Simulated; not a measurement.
`[CH3][Zn][NH2]` + CH₃SH → `C[S][Zn][NH2]` + CH₄  (ligand exchange at a Zn–C bond)

Program: an electronic-structure code. Geometries: PBE0-D4/def2-TZVP. ΔE: electronic, gas phase. CCSD(T)/CBS is the MP2 limit (def2-TZVPP, def2-QZVPP) plus CCSD(T) − MP2 in def2-TZVPP, frozen cores. This one scheme is used for every species. DFT in def2-TZVPP. B3LYP here is the variant with VWN-RPA as its local correlation; programs differ in this. HSE06 is defined as in plane-wave codes. Scalar relativity is left out up to krypton. One conformer a species, not always the lowest.

`[CH3][Zn][NH2]`:

Cartesian coordinates in Å:
```
C 0.609 1.508 -0.067
Zn -0.084 -0.288 0.012
N -0.621 -2.027 0.097
H 1.022 1.805 0.901
H -0.173 2.222 -0.334
H 1.407 1.584 -0.809
H -1.045 -2.452 -0.715
H -1.115 -2.351 0.916
```

CH₃SH:

```xyz
6

C     0.176   -0.111   -0.445
S    -0.024    0.913    1.029
H     0.628   -1.073   -0.205
H     0.851    0.434   -1.104
H    -0.772   -0.257   -0.962
H    -0.858    0.094    1.688
```

`C[S][Zn][NH2]`:

Cartesian coordinates in Å:
```
C 0.767 1.748 -0.783
S -0.769 0.877 -1.239
Zn -0.753 -0.824 0.082
N -0.642 -2.219 1.237
H 0.822 2.630 -1.421
H 1.648 1.135 -0.964
H 0.753 2.075 0.256
H -0.501 -3.143 0.855
H -1.325 -2.280 1.978
```

CH₄:

Z-matrix (Å, degrees):
```
C
H 1 1.090
H 1 1.090 2 109.5
H 1 1.090 2 109.5 3 -120.0
H 1 1.090 2 109.5 3 120.0
```

```tsv
level	ΔE (kcal/mol)	difference from CCSD(T)/CBS
LDA (SPW92)	-22.3	2.4
r2SCAN-D4	-24.9	-0.2
PBE0-D4	-24.6	0.1
r2SCAN0-D4	-25.3	-0.6
HSE06-D4	-24.6	0.1
ωB97M-V	-23.7	1.0
PBE	-23.3	1.4
BLYP	-23.2	1.5
PBE0	-24.1	0.6
B3LYP	-23.8	0.9
RPA@PBE/def2-TZVPP	-21.5	3.2
HF/def2-SVP	-27.3	-2.6
MP2/def2-SVP	-24.0	0.7
CCSD/def2-SVP	-23.8	0.9
CCSD(T)/def2-SVP	-23.7	1.0
CCSD/def2-TZVPP	-23.3	1.4
CCSD(T)/CBS	-24.7	0
```

Largest T1 diagnostic among the species: 0.014.

Leaving LDA and LC-ωPBE aside and taking each functional with its dispersion term where it has one, the values, not all of them listed here, spread over 2.2 kcal/mol, from BHLYP-D4 to ωB97M-V. LDA lies +1.1 kcal/mol from PBE without D4. In def2-TZVPP, CCSD(T) changes the Hartree–Fock value by +4.0 kcal/mol (the triples alone add +0.1 kcal/mol) and MP2 changes it by +3.7 kcal/mol.

CCSD(T)/CBS has its own doubt, a few kJ/mol, so smaller differences from it don't rank the levels.

Wall times of runs on species here (5 to 9 atoms): CCSD(T)/def2-SVP single point (2 runs), 0.2 s each on 2 to 4 threads; BHLYP-D4/def2-TZVPP single point (4 runs), 0.25 to 3.3 s each on 2 to 4 threads; LC-wPBE/def2-TZVPP single point (3 runs), 0.4 to 2.5 s each on 4 threads; B97M-V/def2-TZVPP single point (4 runs), 0.9 to 9 s each on 2 to 4 threads; PBE0-D4/def2-TZVP relaxation (4 runs), 0.85 to 47 s each on 2 to 4 threads; PBE0-D4/def2-TZVP vibrational analysis (4 runs), 1.7 s to 2 min each on 2 to 4 threads. They ran on various Arm Neoverse and Intel Xeon processors (where recorded). Some hosts were shared, and the program was a development build.
